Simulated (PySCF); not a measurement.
Compound: C₂H₆B₂N₄.
Structure used (GFN2-xTB), in Å, numbered top down from 1:
```xyz
14
C2H6B2N4 angstrom
N      1.3201    2.8452    0.0005
C      1.0426    1.7338    0.0508
B      0.6417    0.2338    0.1134
C      1.8473   -0.6812    0.4656
N      2.7249   -1.3718    0.7256
N     -0.1262   -0.2443   -1.1826
B     -1.4035   -0.5113   -0.2541
N     -0.6071   -0.0225    1.0470
H     -0.2575    0.4652   -1.8944
H      0.2539   -1.0702   -1.6307
H     -1.6716   -1.6623   -0.1978
H     -2.2988    0.2153   -0.5189
H     -0.4771   -0.7327    1.7584
H     -0.9892    0.8025    1.4950
```

The closed-shell SCF was solved with PySCF and density fitting under several settings on one GFN2-xTB geometry (grid level 2 and gas phase unless stated).

| settings | basis functions | SCF cycles | E (Eh) | HOMO (eV) | LUMO (eV) | dipole (D) |
| --- | --- | --- | --- | --- | --- | --- |
| PBE0/pcSseg-1 | 166 | 14 | -348.1749 | -9.45 | -0.77 | 4.29 |
| PBE0/def2-SVPD | 208 | 14 | -347.9731 | -9.43 | -0.88 | 4.25 |
| LC-wPBE/IGLO-II, grid level 4, start guess atom | 212 | 11 | -348.4822 | -12.33 | 1.55 | 4.27 |

**Question.** Estimate the rows for these settings: (1) CAM-B3LYP/pcSseg-1; (2) wB97X/aug-cc-pVDZ, damping 0.2 at the start, DIIS from the seventh cycle.

**Answer.** 
| settings | basis functions | SCF cycles | E (Eh) | HOMO (eV) | LUMO (eV) | dipole (D) |
| --- | --- | --- | --- | --- | --- | --- |
| CAM-B3LYP/pcSseg-1 | 166 | 14 | -348.4289 | -10.95 | 0.35 | 4.30 |
| wB97X/aug-cc-pVDZ, damping 0.2 at the start, DIIS from the seventh cycle | 238 | 15 | -348.5813 | -11.97 | 0.67 | 4.33 |

**Question.** Over all rows, what range does the HOMO–LUMO gap span?

**Answer.** From 8.55 eV (PBE0/def2-SVPD) to 13.88 eV (LC-wPBE/IGLO-II, grid level 4, start guess atom). The functional of the narrowest has 25 % exact exchange, that of the widest range-separated exact exchange.

**Question.** And the dipole moment?

**Answer.** From 4.25 D (PBE0/def2-SVPD) to 4.33 D (wB97X/aug-cc-pVDZ, damping 0.2 at the start, DIIS from the seventh cycle); the largest is 1.02 times the smallest, and the median is 4.29 D.

**Question.** Compare two rows with the functional PBE0: PBE0/pcSseg-1 and PBE0/def2-SVPD. Which energy is lower, and by how much?

**Answer.** PBE0/pcSseg-1 (166 functions) lies 0.2018 Eh or 127 kcal/mol below PBE0/def2-SVPD (208 functions). The smaller set gives the lower energy; the two sets aren't nested, so the variational bound doesn't order them by size.

Whole jobs, the steps after the SCF included, on one thread of an AMD EPYC 9R45, no GPU, on a shared host:

| settings | work after the SCF | wall time | peak memory |
| --- | --- | --- | --- |
| PBE0/pcSseg-1 | shieldings, ring-centre shieldings, charges and field gradients, density and orbital grids written | 15 s | 0.74 GiB |
| PBE0/def2-SVPD | 6 singlets by full TDDFT, 2 Tamm–Dancoff triplets, polarisability, density and orbital grids written | 20 s | 0.85 GiB |
| LC-wPBE/IGLO-II, grid level 4, start guess atom | shieldings, ring-centre shieldings | 35 s | 0.88 GiB |
| CAM-B3LYP/pcSseg-1 | shieldings, ring-centre shieldings, charges and field gradients | 15 s | 0.81 GiB |
| wB97X/aug-cc-pVDZ, damping 0.2 at the start, DIIS from the seventh cycle | spin–spin couplings from 14 perturbed nuclei, spin–dipole term for 6 of them | 53 s | 1.1 GiB |

Cycle counts include a coarse-grid stage where the run had one.
